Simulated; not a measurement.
Polarisability of neutral uranium, [Rn] 5f3 6d1 7s2, at imaginary frequency. All-electron calculation, scalar-relativistic Kohn-Sham, PBE, spin-polarised, spherical densities, finite nucleus; open shells are filled with parallel spins first (spin-orbit coupling, left out, can overturn this in heavy ions); Fermi nuclear charge, rms radius 5.8571 fm. Program: a radial shooting solver on a logarithmic mesh with Libxc functionals. Response by self-consistent Sternheimer equations with the Hartree and adiabatic LDA kernel, the relativistic mass of each level held fixed and spin-orbit coupling left out.

w (hartree)  alpha1(iw) (bohr^3)
0.00266                    152.6
0.0143                     150.4
0.0360                     140.2
0.0697                     117.8
0.118                      87.41
0.186                      58.39
0.280                      37.02
0.413                      23.30
0.605                      14.77
0.892                      9.283
1.35                       5.555
2.12                       3.028
3.59                       1.430
6.94                      0.5214
17.5                      0.1157

Static values: alpha1 = 152.7 bohr^3 (22.63 angstrom^3; uncoupled 307.1). Recommended static value: 129 bohr^3 (Schwerdtfeger and Nagle, 2023 table).

The run behind this took 2.7 s of wall time on one thread (processor not recorded).
